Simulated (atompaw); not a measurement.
**Building the PAW (atompaw) potential for oxygen (PBE, non-relativistic).**

atompaw 4.2.0.5 input, output lines left out:

```
O 8
GGA-PBE loggrid 1500 logderivrange -4 5 226
2 2 0 0 0 0
2 1 4
0 0 0
c
v
v
1
1.45 1.25 1.25 1.26
y
1.4
n
y
-0.1
n
custom rrkj gramschmidtortho besselshape
2 0.5 vpsmatchnc
0.75
1.45
1.45
1.45
```

All-electron outer shells of the reference configuration (PBE, non-relativistic, ld1.x):

```tsv
shell	level (eV)	outermost node (bohr)	outermost maximum (bohr)
2s	-23.91	0.28	0.87
2p	-9.04	–	0.82
```

Q: Does the generator finish with these settings?

A: Yes, a potential is produced.

Q: Estimate the cutoffs (Ry, on a coarse ladder) from which the occupation-weighted sum of valence levels, in a spherical-Bessel basis at the reference potential, stays within 10 and 1 mRy of its value at 400 Ry.

A: 55 Ry and 80 Ry.

Q: What does a ghost test show?

A: No extra level below or beside the all-electron valence levels (s, p, d, f tested).

Q: Is the overlap operator S = 1 + Σ q|β⟩⟨β| positive definite (Bessel basis up to 400 Ry)?

A: Yes: its lowest eigenvalue is 0.06 (s channel).

Q: Which valence shell sets the plane-wave cutoff?

A: 2s: its level needs 70 Ry to come within 1 mRy, against 35 Ry for 2p.

Timing: the atompaw run behind this took 0.31 s (wall time) on one thread (processor not recorded).
